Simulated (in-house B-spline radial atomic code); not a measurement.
CAM-B3LYP excitations of Rn8+

Method: CAM-B3LYP. Computed with a B-spline radial code for spherical atoms: linear response of the closed shell [Xe] 4f14 5d10 with the functional's adiabatic kernel; scalar-relativistic (spin-free one-electron X2C), finite nucleus, no spin-orbit coupling, no double excitations, S, P, D and F terms only; shells from n = 3 respond. Only terms of natural parity with L up to 3 were computed.

Spin-orbit coupling is strong here, so these LS terms don't match observed levels.

Command:
```bash
python run_td.py task.json out
```
Settings (radii: box in bohr, nucleus in fm):
```
Z                        86
electrons                78
configuration            [Xe] 4f14 5d10
hamiltonian              x2c
method                   camb3lyp
box_radius               11.59
rms_radius               5.6915
intervals                68
```

Cost of the run: 5.2 s on 1 thread of AMD EPYC 9R14 (Zen 4), on a shared host.

The lowest states, in the order of their Tamm-Dancoff energies; the method's threshold (minus the highest occupied level) is 150.75 eV. Labels give the largest channel, * marks a mixed state, and oscillator strengths are full-response dipole values. Semilocal kernels can invert the small singlet-triplet splittings of Rydberg terms. Energies in eV:

```json
{"state": "5d → 6s 3D", "full response": "34.30", "Tamm-Dancoff": "34.32", "oscillator strength": "-"}
{"state": "5d → 6s 1D", "full response": "35.59", "Tamm-Dancoff": "35.62", "oscillator strength": "-"}
{"state": "5d → 6p 3P", "full response": "?", "Tamm-Dancoff": "?", "oscillator strength": "-"}
{"state": "5d → 6p 3F", "full response": "54.74", "Tamm-Dancoff": "54.76", "oscillator strength": "-"}
{"state": "5d → 6p 1F", "full response": "55.49", "Tamm-Dancoff": "55.50", "oscillator strength": "-"}
{"state": "5d → 6p 1P", "full response": "56.63", "Tamm-Dancoff": "56.72", "oscillator strength": "1.16"}
{"state": "5d → 5f 3P", "full response": "70.35", "Tamm-Dancoff": "70.40", "oscillator strength": "-"}
{"state": "5d → 5f 3F", "full response": "71.65", "Tamm-Dancoff": "71.68", "oscillator strength": "-"}
{"state": "5d → 5f 1F", "full response": "73.82", "Tamm-Dancoff": "73.87", "oscillator strength": "-"}
{"state": "5d → 6d 3S", "full response": "78.70", "Tamm-Dancoff": "78.72", "oscillator strength": "-"}
{"state": "5d → 6d 3D", "full response": "79.54", "Tamm-Dancoff": "79.55", "oscillator strength": "-"}
{"state": "5d → 6d 1D", "full response": "80.22", "Tamm-Dancoff": "80.24", "oscillator strength": "-"}
{"state": "5d → 5f 1P", "full response": "83.56", "Tamm-Dancoff": "85.02", "oscillator strength": "8.17"}
{"state": "5d → 6d 1S", "full response": "84.90", "Tamm-Dancoff": "85.39", "oscillator strength": "-"}
{"state": "5d → 7s 3D", "full response": "87.17", "Tamm-Dancoff": "87.17", "oscillator strength": "-"}
{"state": "5d → 7s 1D", "full response": "87.47", "Tamm-Dancoff": "87.48", "oscillator strength": "-"}
{"state": "5d → 7p 3P", "full response": "95.90", "Tamm-Dancoff": "95.90", "oscillator strength": "-"}
{"state": "5d → 7p 3F", "full response": "96.01", "Tamm-Dancoff": "96.01", "oscillator strength": "-"}
{"state": "5d → 7p 1F", "full response": "96.23", "Tamm-Dancoff": "96.23", "oscillator strength": "-"}
{"state": "5d → 7p 1P", "full response": "96.62", "Tamm-Dancoff": "96.66", "oscillator strength": "0.426"}
{"state": "5d → 6f 3P", "full response": "?", "Tamm-Dancoff": "?", "oscillator strength": "-"}
{"state": "5d → 6f 3F", "full response": "103.43", "Tamm-Dancoff": "103.43", "oscillator strength": "-"}
```

Task: Where does 5d → 6p 3P lie?

Result: At 54.38 eV in full response, 54.41 eV in Tamm-Dancoff.

Task: Where does 5d → 6f 3P lie?

Result: At 103.10 eV in full response, 103.11 eV in Tamm-Dancoff.

Task: How large is the singlet-triplet splitting of 5d → 6s (D terms) in Tamm-Dancoff?

Result: 1.3 eV, from the unrounded values.

Task: What polarisabilities and dispersion coefficient does the method give?

Result: Dipole 1.523 bohr³, quadrupole 2.332 bohr⁵, C6 5.756 hartree·bohr⁶ for two such species.
